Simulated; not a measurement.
# A relaxation, step by step

CH₄AlClO₂, singlet, PBE0-D4/def2-TZVP. Settings:

```yaml
hamiltonian: {xc: pbe0, dispersion: d4}
relax: {f_tol: 0.005, max_steps: 200}
```

Start, a step off a saddle point along its unstable mode:

```xyz
9
angstrom
Al -0.3239 -0.7573 0.5107
O -0.6226 1.1077 0.9475
O 1.2702 -0.9008 -0.0881
C 0.4287 -0.2339 -1.1394
H -0.4019 1.2171 0.0872
Cl -1.5362 -1.9712 1.6981
H 0.0042 1.6506 1.4549
H 0.2683 -0.8334 -2.0287
H 0.9130 0.7211 -1.4421
```

| step | energy less the last (meV) | largest force component (eV/Å) |
| --- | --- | --- |
| 1 | 595.5 | 5.571 |
| 2 | 238.8 | 0.554 |
| 3 | 186.7 | 0.818 |
| 4 | 141.4 | 0.413 |
| 5 | 125.5 | 0.236 |
| 6 | 117.8 | 0.643 |
| 7 | 104.6 | 0.438 |
| 8 (rejected trial) | 260.6 | 1.870 |
| 9 | 79.1 | 0.294 |
| 10 | 67.0 | 0.308 |
| 11 | 52.8 | 0.532 |
| 12 | 43.7 | 0.819 |
| 13 | 21.6 | 0.396 |
| 14 | 7.4 | 0.446 |
| 15 | 2.4 | 0.050 |
| 16 (rejected trial) | 3.6 | 0.109 |
| 17 | 1.4 | 0.017 |
| 18 | 1.1 | 0.028 |
| 19 | 0.2 | 0.029 |
| 20 | 0.0 | 0.019 |
| 21 | 0.0 | 0.010 |
| 22 | 0.0 | 0.008 |
| 23 | 0.0 | 0.002 |

Step 5, positions (Å) and forces (eV/Å):

```json
{"atom": "Al1", "x": "-0.370", "y": "-0.677", "z": "0.379", "Fx": "0.013", "Fy": "-0.074", "Fz": "0.117"}
{"atom": "O2", "x": "-0.620", "y": "1.140", "z": "1.070", "Fx": "0.122", "Fy": "0.178", "Fz": "-0.135"}
{"atom": "O3", "x": "1.284", "y": "-0.704", "z": "-0.088", "Fx": "-0.084", "Fy": "0.031", "Fz": "-0.006"}
{"atom": "C4", "x": "0.450", "y": "-0.390", "z": "-1.282", "Fx": "0.055", "Fy": "0.066", "Fz": "-0.101"}
{"atom": "H5", "x": "-0.404", "y": "1.667", "z": "0.281", "Fx": "-0.027", "Fy": "-0.066", "Fz": "0.236"}
{"atom": "Cl6", "x": "-1.530", "y": "-1.886", "z": "1.630", "Fx": "0.010", "Fy": "0.047", "Fz": "0.032"}
{"atom": "H7", "x": "-0.036", "y": "1.442", "z": "1.783", "Fx": "-0.112", "Fy": "-0.126", "Fz": "-0.121"}
{"atom": "H8", "x": "0.513", "y": "-1.167", "z": "-2.044", "Fx": "0.025", "Fy": "-0.036", "Fz": "-0.035"}
{"atom": "H9", "x": "0.713", "y": "0.575", "z": "-1.730", "Fx": "-0.004", "Fy": "-0.021", "Fz": "0.013"}
```

Step 9, positions (Å) and forces (eV/Å):

```csv
atom,x,y,z,Fx,Fy,Fz
Al1,-0.361,-0.652,0.322,0.113,0.024,-0.017
O2,-0.639,1.153,1.015,0.204,0.193,0.157
O3,1.296,-0.648,-0.151,-0.106,0.024,-0.026
C4,0.451,-0.436,-1.360,-0.038,0.014,0.019
H5,-0.128,1.752,0.446,-0.068,-0.128,0.149
Cl6,-1.441,-1.771,1.726,-0.006,0.008,0.010
H7,-0.381,1.328,1.936,-0.128,-0.091,-0.294
H8,0.544,-1.247,-2.083,0.038,-0.013,0.003
H9,0.660,0.521,-1.851,-0.009,-0.032,-0.002
```

Step 20, positions (Å) and forces (eV/Å):

| atom | x | y | z | Fx | Fy | Fz |
| --- | --- | --- | --- | --- | --- | --- |
| Al1 | -0.381 | -0.591 | 0.269 | -0.005 | -0.011 | 0.003 |
| O2 | -0.565 | 1.208 | 0.973 | 0.008 | 0.016 | 0.005 |
| O3 | 1.260 | -0.326 | -0.210 | 0.003 | 0.000 | 0.012 |
| C4 | 0.410 | -0.479 | -1.427 | 0.002 | 0.002 | -0.019 |
| H5 | 0.349 | 1.505 | 0.818 | -0.009 | -0.004 | 0.001 |
| Cl6 | -1.391 | -1.700 | 1.741 | 0.002 | 0.000 | -0.002 |
| H7 | -0.793 | 1.325 | 1.903 | 0.002 | -0.002 | -0.004 |
| H8 | 0.691 | -1.357 | -2.012 | -0.001 | 0.002 | 0.004 |
| H9 | 0.420 | 0.414 | -2.056 | -0.002 | -0.003 | 0.001 |

Last step (23):

```
9
angstrom
Al -0.3844 -0.5915 0.2694
O -0.5665 1.2098 0.9719
O 1.2575 -0.3218 -0.2067
C 0.4104 -0.4777 -1.4259
H 0.3505 1.4978 0.8121
Cl -1.3917 -1.7033 1.7401
H -0.7874 1.3275 1.9032
H 0.6938 -1.3552 -2.0088
H 0.4179 0.4146 -2.0552
```

The run took about 2.5 min on 4 CPU threads of an Intel Xeon (shared host).
